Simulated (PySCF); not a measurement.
Computed magnetic data of one metal complex (SC-NEVPT2 in the d shell, PySCF, with spin-orbit coupling):

```csv
T / K,χT / cm³ K mol⁻¹,μeff / μB
2,0.343,1.66
5,0.343,1.66
10,0.343,1.66
20,0.344,1.66
30,0.344,1.66
50,0.345,1.66
75,0.345,1.66
100,0.346,1.66
150,0.348,1.67
200,0.349,1.67
250,0.351,1.68
300,0.352,1.68
```

Powder magnetisation at 2 K: 0.15 μB at 0.5 T, 0.30 μB at 1 T, 0.54 μB at 2 T, 0.71 μB at 3 T, 0.88 μB at 5 T, 0.94 μB at 7 T.

Q: Which of these complexes, all computed at model or optimised geometries, gave the data?
A. [CuF4]2- (d9, nearly square planar)
B. [V(CN)6]2- (d1, octahedral)
C. [TiBr5]2- (d1, square pyramidal)
D. Nb(OH)4 (d1, tetrahedral)

A: D. Nb(OH)4 (d1, tetrahedral) has NEVPT2: 2S+1 = 2, 1.68 μB at 300 K, 1.66 μB at 10 K, 0.94 μB at 7 T. The others: [V(CN)6]2- (d1, octahedral) has NEVPT2: 2S+1 = 2, 1.80 μB at 300 K, 0.39 μB at 10 K, 0.03 μB at 7 T; [TiBr5]2- (d1, square pyramidal) has NEVPT2: 2S+1 = 2, 1.84 μB at 300 K, 0.41 μB at 10 K, 0.03 μB at 7 T; [CuF4]2- (d9, nearly square planar) has NEVPT2: 2S+1 = 2, 1.98 μB at 300 K, 1.93 μB at 10 K, 1.10 μB at 7 T.

The d shell alone is too small an active space for Nb(OH)4 (an active orbital has only 0.59 squared overlap with the free ion's shell): its levels, fitted parameters, g values and moments show what this model gives and aren't sound predictions.

The d shell alone is too small an active space for [V(CN)6]2- (an active orbital has only 0.61 squared overlap with the free ion's shell): its levels, fitted parameters, g values and moments show what this model gives and aren't sound predictions.

Cost: 4 timed runs behind this (inputs of 5 to 13 atoms) took 2.9 to 57 s of wall time each, on one thread of various Arm Neoverse and Intel Xeon processors. The hosts were shared with other jobs.
